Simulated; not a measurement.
Results of a calculation; reference values are marked as such.
Orbital eigenvalues (eV) of the nobelium ion No3+, [Rn] 5f13, at several levels of relativity; Dirac values are averaged over j with weights 2j + 1. Spin-unpolarised spherical Kohn-Sham, PBE, point nucleus unless stated (finite: rms radius 5.8989 fm), a radial shooting solver on a logarithmic mesh with Libxc functionals. A level marked "c x" has the speed of light scaled by that factor and shares open shells by 2j + 1; other Dirac levels either fill j = l - 1/2 first or share by 2j + 1.

| shell | non-rel. | scalar-rel. | scalar-rel., finite nucleus | Dirac, c x 5 | change of magnitude, last against first (%) |
|---|---|---|---|---|---|
| 3p | -5443.1 | -6022.5 | -6023.4 | -5465.0 | +0.40 |
| 3d | -4843.3 | -4839.0 | -4839.7 | -4843.2 | 0.00 |
| 4s | -1546.6 | -2085.3 | -2078.3 | -1561.2 | +0.94 |
| 4p | -1392.9 | -1552.5 | -1552.8 | -1398.9 | +0.43 |
| 4d | -1104.8 | -1101.4 | -1101.7 | -1104.7 | -0.01 |
| 4f | -701.14 | -651.15 | -651.32 | -699.21 | -0.28 |
| 5s | -358.33 | -505.98 | -504.04 | -362.24 | +1.09 |
| 5p | -294.84 | -334.39 | -334.47 | -296.31 | +0.50 |
| 5d | -181.56 | -178.38 | -178.43 | -181.44 | -0.07 |
| 6s | -68.025 | -94.446 | -94.052 | -68.646 | +0.91 |
| 6p | -50.262 | -54.621 | -54.634 | -50.408 | +0.29 |
| 5f | -45.881 | -36.681 | -36.706 | -45.497 | -0.84 |

Timing: 4 timed runs behind this took 0.1 to 0.16 s of wall time each, on one thread (processor not recorded).
